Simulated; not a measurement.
Consider the silylene formation by 1,1-elimination: `O[SiH2]CBF` → `CBF` + `O[SiH]`.

Isolated molecules relaxed with PBE0-D4/def2-TZVP; ΔE leaves out vibrations. CCSD(T)/CBS adds triple-zeta CCSD(T) − MP2 to the extrapolated MP2 energy (def2 sets, frozen cores). This one scheme is used for every species. DFT in def2-TZVPP. HSE06 is defined as in plane-wave codes. One conformer a species, not always the lowest.

```
         level  ΔE (eV)  difference from CCSD(T)/CBS
   LDA (SPW92)     2.28                         0.21
       BLYP-D4     1.82                        -0.25
        B97M-V     2.02                        -0.05
      BHLYP-D4     2.13                         0.06
       ωB97X-V     2.14                         0.07
      PBE-QIDH     2.23                         0.16
          BLYP     1.61                        -0.46
          PBE0     2.07                         0.00
       r2SCAN0     2.26                         0.19
         HSE06     2.07                         0.00
       LC-ωPBE     2.20                         0.13
   HF/def2-SVP     1.89                        -0.18
  MP2/def2-SVP     2.04                        -0.03
 CCSD/def2-SVP     1.83                        -0.24
MP2/def2-TZVPP     2.19                         0.12
MP2/def2-QZVPP     2.22                         0.15
   CCSD(T)/CBS     2.07                            0
```

Largest T1 diagnostic among the species: 0.016.

From r2SCAN to r2SCAN0 (25 % exact exchange), in def2-TZVPP and without D4, ΔE moves by +0.06 eV. In def2-TZVPP, CCSD(T) changes the Hartree–Fock value by +0.08 eV (the triples alone add +0.02 eV) and MP2 changes it by +0.25 eV. The D4 term adds +0.16 eV with B3LYP and +0.09 eV with PBE0; it sums over pairs of atoms, weighted by their polarisabilities, and B3LYP, whose exchange is more repulsive, gets the larger term.

CCSD(T)/CBS has its own doubt, a few kJ/mol and more with outer-core shells, so smaller differences from it don't rank the levels.

B3LYP here is the variant with VWN-RPA as its local correlation; programs differ in this.

Wall-clock times of runs on species here (4 to 11 atoms): CCSD(T)/def2-SVP single point (3 runs), 0.2 to 3.3 s each on 2 to 4 threads; LC-wPBE/def2-TZVPP single point (3 runs), 0.4 to 1.9 s each on 2 to 4 threads; CCSD(T)/def2-QZVPP single point (2 runs), 8.5 to 14 s each on 2 to 4 threads, plus one NVIDIA H100 GPU for one of the runs; PBE0-D4/def2-TZVP vibrational analysis (3 runs), 6 to 99 s each on 2 to 4 threads. They ran on various AMD EPYC, Arm Neoverse and Intel Xeon processors. The hosts and some GPUs were shared, so the times are rough. The program was a development build.
